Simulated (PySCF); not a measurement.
Intended: OSi, triplet, geometry from GFN2-xTB (the spin is typed, not shown lowest), MP2/STO-3G run with PySCF.

PySCF was given this input:
```python
from pyscf import gto, scf, mp

mol = gto.Mole()
mol.atom = '''
Sl   -0.00000000   -0.00000000   -0.55809941
O     0.00000000    0.00000000    0.97667397
'''
mol.basis = 'sto-3g'
mol.spin = 2
mol.verbose = 4
mol.build()

mf = scf.UHF(mol)
mf.kernel()

pt = mp.MP2(mf)
pt.kernel()
print('E(MP2) = %.10f' % pt.e_tot)
mf.analyze()
```

What the program printed (banner, timings and long lists left out):

```
Traceback (most recent call last):
  File "input.py", line 11, in <module>
  File "site-packages/pyscf/gto/mole.py", line 2558, in build
  File "site-packages/pyscf/gto/mole.py", line 394, in format_atom
  File "site-packages/pyscf/gto/mole.py", line 394, in <listcomp>
  File "site-packages/pyscf/gto/mole.py", line 373, in str2atm
  File "site-packages/pyscf/data/elements.py", line 1218, in _atom_symbol
RuntimeError: Unsupported atom symbol SL
```

Q: Find the mistake and give the fix.

A: The element symbol of atom 1 was typed as Sl. The program stops before any SCF cycle: `RuntimeError: Unsupported atom symbol SL`. Mend: type Si.
```diff
 mol.atom = '''
-Sl   -0.00000000   -0.00000000   -0.55809941
+    Si   -0.00000000   -0.00000000   -0.55809941
```
The mended run converges to -359.32158 Eh.
